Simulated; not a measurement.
Initial-state core-level shifts of neutral bohrium when its valence configuration changes from [Rn] 5f14 6d5 7s2. Calculated with a radial shooting solver on a logarithmic mesh with Libxc functionals: non-relativistic Kohn-Sham, r2SCAN, spin-unpolarised, spherical densities, point nucleus; meta-GGA in the generalised Kohn-Sham scheme; relativity is left out, which matters for an element this heavy. Shifts are changes of the shell-averaged eigenvalues in eV (positive: less bound); the change of the density at the nucleus, which sets a Mossbauer isomer shift, is in e/bohr^3, on a base of 8.886e+05.

valence	2s	3s	5s	6p	density at nucleus
5f14 6d5 7s1 7p1	-1.217	-1.222	-1.222	-1.230	-14.91
5f14 6d5 7p2	-2.346	-2.355	-2.355	-2.369	-30.38
5f14 6d4 7s2 7p1	-4.402	-4.382	-4.357	-3.927	+8.24
5f13 6d5 7s2 7p1	-13.423	-13.813	-12.364	-6.400	+28.99
5f12.5 6d5.5 7s2 7p1	-18.003	-18.607	-16.376	-7.606	+39.50
5f13 6d4 7s2 7p2	-17.940	-18.299	-16.795	-10.257	+38.55
5f12 6d7 7s2	-17.891	-18.739	-15.721	-4.582	+41.07
5f14 6d5.5 7s1.5	+1.562	+1.553	+1.547	+1.375	-10.52
5f13.5 6d5.5 7s1 7p1	-5.635	-5.844	-5.159	-2.423	-5.13

Cost: 10 timed runs behind this took 0.18 to 0.21 s of wall time each (median 0.2 s), on one thread of Arm Neoverse N1. The hosts were shared, so the times are rough.
